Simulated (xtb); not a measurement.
xtb input (GFN2-xTB):

```bash
xtb mol.xyz --gfn 2 --sp --chrg -1 --uhf 0
```
mol.xyz:
```
12

C      2.37448486    -0.15503222     0.29547570
C      1.01288533    -0.26398422     0.20053783
C      0.06029789     0.67171240    -0.24689672
C     -1.33713357     0.45997030    -0.30670933
C     -2.12531577    -0.61491495     0.01931057
H      2.98093580    -0.97328610     0.66412678
H      2.89600473     0.75290023     0.00569068
H      0.59759750    -1.22179676     0.51971173
H      0.42439930     1.64258659    -0.57609986
H     -1.88989010     1.32306638    -0.68688310
H     -3.20024188    -0.56775277    -0.10578297
H     -1.72011772    -1.54222548     0.40892849
```

End of the output:

```

 ---------------------------------------------------------------------------
     #   Z sym  total        # sym  WBO       # sym  WBO       # sym  WBO
 ---------------------------------------------------------------------------
     1   6 C    3.882 --     2 C    1.628     6 H    0.979     7 H    0.978
                             3 C    0.121     5 C    0.116
     2   6 C    3.986 --     1 C    1.628     3 C    1.330     8 H    0.965
     3   6 C    3.902 --     2 C    1.330     4 C    1.325     9 H    0.968
                             5 C    0.132     1 C    0.121
     4   6 C    3.981 --     5 C    1.623     3 C    1.325    10 H    0.968
     5   6 C    3.885 --     4 C    1.623    11 H    0.979    12 H    0.978
                             3 C    0.132     1 C    0.116
     6   1 H    0.995 --     1 C    0.979
     7   1 H    0.996 --     1 C    0.978
     8   1 H    0.999 --     2 C    0.965
     9   1 H    0.995 --     3 C    0.968
    10   1 H    0.996 --     4 C    0.968
    11   1 H    0.995 --     5 C    0.979
    12   1 H    0.997 --     5 C    0.978
 ---------------------------------------------------------------------------

Topologies differ in total number of bonds
Writing topology from bond orders to xtbtopo.mol

molecular dipole:
                 x           y           z       tot (Debye)
 q only:       -0.083       0.060      -0.031
   full:       -0.111       0.050      -0.030       0.318
molecular quadrupole (traceless):
                xx          xy          yy          xz          yz          zz
 q only:      -13.331      -1.115       5.018      -1.812       1.395       8.312
  q+dip:      -11.058      -0.944       6.171      -1.226      -0.620       4.887
   full:      -11.790      -1.117       5.912      -1.354      -0.086       5.878

           -------------------------------------------------
          | TOTAL ENERGY              -14.365664488484 Eh   |
          | GRADIENT NORM               0.022676589120 Eh/α |
          | HOMO-LUMO GAP               2.615897219704 eV   |
           -------------------------------------------------
Note: The following floating-point exceptions are signalling: IEEE_UNDERFLOW_FLAG IEEE_DENORMAL
normal termination of xtb

------------------------------------------------------------------------
------------------------------------------------------------------------
 total:
 SCF:
```
